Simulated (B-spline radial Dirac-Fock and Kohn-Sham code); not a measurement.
**Electron momentum distribution of Cf⁺: Compton profiles**

System: californium as Cf⁺, configuration [Rn] 5f10 7s1.

Input of the calculation (task.json; shells as n, l, electrons):

```json
{"items": [{
  "Z": 98,
  "q": 1,
  "cfg": [[1, 0, 2], [2, 0, 2], [2, 1, 6], [3, 0, 2], [3, 1, 6], [3, 2, 10], [4, 0, 2], [4, 1, 6], [4, 2, 10], [4, 3, 14], [5, 0, 2], [5, 1, 6], [5, 2, 10], [5, 3, 10], [6, 0, 2], [6, 1, 6], [7, 0, 1]],
  "A": 251,
  "rrms": 5.8435,
  "do": ["scatter"],
  "s": [0.0, 0.05, 0.1, 0.15, 0.2, 0.25, 0.3, 0.35, 0.4, 0.45, 0.5, 0.6, 0.7, 0.8, 0.9, 1.0, 1.1, 1.2, 1.4, 1.6, 1.8, 2.0, 2.5, 3.0, 3.5, 4.0, 5.0, 6.0],
  "pz": [0, 0.1, 0.2, 0.3, 0.4, 0.5, 0.6, 0.8, 1.0, 1.2, 1.4, 1.6, 1.8, 2.0, 2.5, 3.0, 4.0, 5.0, 7.0, 10.0, 15.0, 20.0, 30.0, 40.0, 60.0, 100.0],
  "hv_scatter": [1000, 8047.8, 10000, 20000, 30000, 50000, 100000, 1000000]
}]}
```

Launch: `python xray_run.py task.json out`

These are calculated numbers from a radial atomic solver; the model is the impulse approximation on Dirac-Fock orbitals of the configuration average with a finite nucleus. pz is in atomic units of momentum; subshell profiles are per electron, for a selection of subshells; open shells are spread over both j values by their weights.

```
 pz   J total  J 1s1/2   J 2p3/2   J 6p3/2   J 7s1/2
  0     11.56  0.00670    0.0142     0.415      1.60
0.1     11.38  0.00670    0.0142     0.415      1.44
0.2     10.95  0.00670    0.0142     0.414      1.05
0.3     10.44  0.00670    0.0142     0.410     0.626
0.4     10.00  0.00670    0.0142     0.402     0.315
0.5     9.659  0.00670    0.0142     0.386     0.149
0.6     9.374  0.00670    0.0142     0.364    0.0846
0.8     8.805  0.00670    0.0142     0.300    0.0689
  1     8.173  0.00670    0.0142     0.224    0.0599
1.2     7.551  0.00670    0.0142     0.152    0.0395
1.4     7.007  0.00670    0.0142    0.0962    0.0217
1.6     6.558  0.00669    0.0142    0.0580    0.0111
1.8     6.187  0.00669    0.0142    0.0353   0.00614
  2     5.866  0.00669    0.0142    0.0236   0.00435
2.5     5.149  0.00669    0.0142    0.0170   0.00389
  3     4.453  0.00668    0.0141    0.0165   0.00322
  4     3.260  0.00667    0.0141   0.00885   0.00109
  5     2.525  0.00666    0.0141   0.00309  0.000452
  7     1.834  0.00662    0.0141   0.00169  0.000346
 10     1.185  0.00655    0.0139  0.000657  6.85e-05
 15    0.5955  0.00637    0.0131  0.000182  4.10e-05
 20    0.3432  0.00613    0.0117  0.000111  9.86e-06
 30    0.1403  0.00551   0.00783  1.45e-05  4.71e-06
 40   0.06849  0.00479   0.00447  1.23e-05  1.92e-06
 60   0.02282  0.00337   0.00122  4.76e-06    < 1e-6
100  0.005620  0.00148  0.000108    < 1e-6    < 1e-6
```

J(0) = 11.56. The 6p3/2 subshell gives the largest part, 14 %.

Mean momentum ⟨p⟩ by subshell (a.u.): 1s1/2 127, 2s1/2 44.8, 2p1/2 57.8, 2p3/2 44.5, 3s1/2 21.9, 3p1/2 26.1, 3p3/2 22.1, 3d3/2 26.5, 3d5/2 25.4, 4s1/2 11.8, 4p1/2 13.3, 4p3/2 11.7, 4d3/2 13.2, 4d5/2 12.7, 4f5/2 14.0, 4f7/2 13.8, 5s1/2 6.04, 5p1/2 6.51, 5p3/2 5.73, 5d3/2 5.87, 5d5/2 5.64, 5f5/2 4.50, 5f7/2 4.35, 6s1/2 2.50, 6p1/2 2.53, 6p3/2 2.05, 7s1/2 0.667.
